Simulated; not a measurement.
Program: an electronic-structure code.

input.yaml

```yaml
crystal:
  periodic: [false, false, false]
  atoms:
    - { symbol: Si, position_ang: [0.354808, -0.105497, 0.143395] }
    - { symbol: Si, position_ang: [0.865145, -0.149338, 2.442881] }
    - { symbol: H, position_ang: [-0.397746, -0.34956, 3.244269] }
    - { symbol: H, position_ang: [1.815246, -1.268145, 2.777853] }
    - { symbol: H, position_ang: [1.483787, 1.157161, 2.867226] }
    - { symbol: H, position_ang: [1.612525, -0.028783, -0.68165] }
    - { symbol: H, position_ang: [-0.416296, 1.172725, -0.134373] }
    - { symbol: "N", position_ang: [-0.451527, -1.609936, -0.260494] }
    - { symbol: H, position_ang: [-1.224599, -1.923294, 0.332199] }
    - { symbol: H, position_ang: [-0.663614, -1.809654, -1.242377] }
    - { symbol: P, position_ang: [-4.109335, 0.180047, 0.737285] }
    - { symbol: H, position_ang: [-3.009462, -0.439688, 0.037165] }
    - { symbol: H, position_ang: [-4.346544, -1.003826, 1.527333] }
    - { symbol: H, position_ang: [-3.226586, 0.736188, 1.733088] }
basis:
  gaussian: { orbitals: def2-SVP }
hamiltonian:
  xc: pbe
neb:
  order_check: false
  images: 0
  f_tol: 0.05
  max_iterations: 8
  final_atoms:
    - { symbol: Si, position_ang: [-0.99690614, 0.04595228, -0.63417698] }
    - { symbol: Si, position_ang: [0.39038042, -0.18569349, 3.41502696] }
    - { symbol: H, position_ang: [0.64888701, -0.68874333, 4.80768429] }
    - { symbol: H, position_ang: [0.9560267, -1.16348835, 2.42134111] }
    - { symbol: H, position_ang: [1.04001392, 1.15499155, 3.22688855] }
    - { symbol: H, position_ang: [-0.185289, 0.91033352, 0.29364051] }
    - { symbol: H, position_ang: [-0.74534444, 0.43221856, -2.06606488] }
    - { symbol: "N", position_ang: [-0.43025985, -1.59669531, -0.44295003] }
    - { symbol: H, position_ang: [-0.43341208, -1.99413472, 0.50085849] }
    - { symbol: H, position_ang: [-0.7671896, -2.29573491, -1.11139049] }
    - { symbol: P, position_ang: [-3.18581542, 0.61101475, -0.21610687] }
    - { symbol: H, position_ang: [-3.70617849, -0.5337053, -0.9228624] }
    - { symbol: H, position_ang: [-3.20611743, -0.07197278, 1.05453021] }
    - { symbol: H, position_ang: [-1.09299361, -0.06594247, 3.19738153] }
  initial_path:
    images:
      - { positions_ang: [[0.354808, -0.105497, 0.143395], [0.865145, -0.149338, 2.442881], [-0.397746, -0.34956, 3.244269], [1.815246, -1.268145, 2.777853], [1.483787, 1.157161, 2.867226], [1.612525, -0.028783, -0.68165], [-0.416296, 1.172725, -0.134373], [-0.451527, -1.609936, -0.260494], [-1.224599, -1.923294, 0.332199], [-0.663614, -1.809654, -1.242377], [-4.109335, 0.180047, 0.737285], [-3.009462, -0.439688, 0.037165], [-4.346544, -1.003826, 1.527333], [-3.226586, 0.736188, 1.733088]] }
      - { positions_ang: [[0.26609904, -0.09033729, 0.10332505], [0.66098502, -0.12152592, 2.47032275], [-0.61719013, -0.35648782, 3.19971127], [1.61622705, -1.20645922, 2.839488], [1.22021034, 1.1899345, 2.90778126], [1.55080062, -0.05032796, -0.64343321], [-0.47133255, 1.17407995, -0.22437331], [-0.57404591, -1.57916261, -0.34574858], [-1.29190836, -1.96093157, 0.27092111], [-0.73227149, -1.79231702, -1.33945658], [-3.66585238, 0.15374758, 0.75522682], [-3.04711769, -0.52305231, 0.03372785], [-3.85512938, -0.83920995, 1.68666583], [-2.77367217, 0.56044964, 1.80964174]] }
      - { positions_ang: [[0.17739008, -0.07517759, 0.0632551], [0.45682504, -0.09371385, 2.49776449], [-0.83663427, -0.36341564, 3.15515354], [1.4172081, -1.14477344, 2.901123], [0.95663369, 1.22270801, 2.94833652], [1.48907623, -0.07187292, -0.60521641], [-0.52636909, 1.17543491, -0.31437363], [-0.69656483, -1.54838922, -0.43100316], [-1.35921772, -1.99856914, 0.20964322], [-0.80092898, -1.77498005, -1.43653615], [-3.22236977, 0.12744815, 0.77316865], [-3.08477337, -0.60641661, 0.0302907], [-3.36371477, -0.67459391, 1.84599866], [-2.32075835, 0.38471129, 1.88619547]] }
      - { positions_ang: [[0.08868111, -0.06001788, 0.02318515], [0.25266507, -0.06590177, 2.52520624], [-1.0560784, -0.37034346, 3.11059581], [1.21818915, -1.08308766, 2.96275801], [0.69305703, 1.25548151, 2.98889178], [1.42735185, -0.09341788, -0.56699962], [-0.58140564, 1.17678986, -0.40437394], [-0.81908374, -1.51761583, -0.51625774], [-1.42652709, -2.03620671, 0.14836533], [-0.86958646, -1.75764307, -1.53361573], [-2.77888715, 0.10114873, 0.79111047], [-3.12242906, -0.68978092, 0.02685355], [-2.87230015, -0.50997786, 2.00533148], [-1.86784452, 0.20897293, 1.96274921]] }
      - { positions_ang: [[-2.785e-05, -0.04485817, -0.0168848], [0.04850509, -0.03808969, 2.55264799], [-1.27552253, -0.37727128, 3.06603809], [1.01917021, -1.02140189, 3.02439301], [0.42948038, 1.28825502, 3.02944704], [1.36562746, -0.11496284, -0.52878283], [-0.63644218, 1.17814481, -0.49437426], [-0.94160266, -1.48684244, -0.60151231], [-1.49383645, -2.07384427, 0.08708744], [-0.93824395, -1.7403061, -1.63069531], [-2.33540454, 0.07484931, 0.8090523], [-3.16008474, -0.77314523, 0.02341639], [-2.38088554, -0.34536181, 2.16466431], [-1.4149307, 0.03323458, 2.03930294]] }
      - { positions_ang: [[-0.24924742, -0.02215556, -0.17120785], [0.13397392, -0.07499064, 2.76824273], [-0.79442015, -0.45513929, 3.50144964], [1.00338433, -1.0569235, 2.87363003], [0.58211376, 1.25493915, 3.07880742], [0.97789835, 0.14136125, -0.32317699], [-0.66366775, 0.99166325, -0.88729691], [-0.81376695, -1.51430566, -0.56187174], [-1.22873036, -2.05391689, 0.1905302], [-0.89548036, -1.8791633, -1.5008691], [-2.54800726, 0.20889067, 0.55276251], [-3.29660818, -0.71328524, -0.2131533], [-2.58719351, -0.27701455, 1.88713079], [-1.33444642, 0.00844032, 2.32882259]] }
      - { positions_ang: [[-0.498467, 0.00054705, -0.32553089], [0.21944275, -0.11189159, 2.98383747], [-0.31331776, -0.5330073, 3.93686119], [0.98759845, -1.09244512, 2.72286706], [0.73474715, 1.22162329, 3.1281678], [0.59016923, 0.39768534, -0.11757116], [-0.69089331, 0.80518168, -1.28021957], [-0.68593125, -1.54176888, -0.52223117], [-0.96362427, -2.0339895, 0.29397296], [-0.85271677, -2.0180205, -1.3710429], [-2.76060998, 0.34293203, 0.29647271], [-3.43313162, -0.65342526, -0.449723], [-2.79350148, -0.20866729, 1.60959726], [-1.25396215, -0.01635395, 2.61834224]] }
      - { positions_ang: [[-0.74768657, 0.02324967, -0.47985394], [0.30491159, -0.14879254, 3.19943221], [0.16778463, -0.61087532, 4.37227274], [0.97181258, -1.12796673, 2.57210409], [0.88738054, 1.18830742, 3.17752818], [0.20244012, 0.65400943, 0.08803467], [-0.71811887, 0.61870012, -1.67314223], [-0.55809555, -1.5692321, -0.4825906], [-0.69851817, -2.01406211, 0.39741572], [-0.80995318, -2.15687771, -1.2412167], [-2.9732127, 0.47697339, 0.04018292], [-3.56965506, -0.59356528, -0.6862927], [-2.99980946, -0.14032004, 1.33206374], [-1.17347788, -0.04114821, 2.90786189]] }
      - { positions_ang: [[-0.99690614, 0.04595228, -0.63417698], [0.39038042, -0.18569349, 3.41502696], [0.64888701, -0.68874333, 4.80768429], [0.9560267, -1.16348835, 2.42134111], [1.04001392, 1.15499155, 3.22688855], [-0.185289, 0.91033352, 0.29364051], [-0.74534444, 0.43221856, -2.06606488], [-0.43025985, -1.59669531, -0.44295003], [-0.43341208, -1.99413472, 0.50085849], [-0.7671896, -2.29573491, -1.11139049], [-3.18581542, 0.61101475, -0.21610687], [-3.70617849, -0.5337053, -0.9228624], [-3.20611743, -0.07197278, 1.05453021], [-1.09299361, -0.06594247, 3.19738153]] }
```

Command:

```bash
$ dft run input.yaml --threads 4 --pin off --max-ram 5120MiB --backend cpu --events-out ev --progress --plain --runs-dir out
```

**Question.** What happens when this is run?

**Answer.** The program refused the input.

```
Error: 2 input errors — fix all and re-run
  1. invalid value for `neb.images`: must be ≥ 1; got 0
  2. invalid value for `neb.initial_path`: its number of entries is 9 where neb.images is 0 — a listed band holds both endpoints and every movable image in path order, neb.images + 2 = 2 entries, and is never re-spaced: set neb.images to 7, or list 2 entries
```

The PBE/def2-SVP path search behind this (14 atoms in its input) lasted 0.03 s of wall time on 4 threads of Arm Neoverse V1. The host was shared with other jobs. The program was a development build.
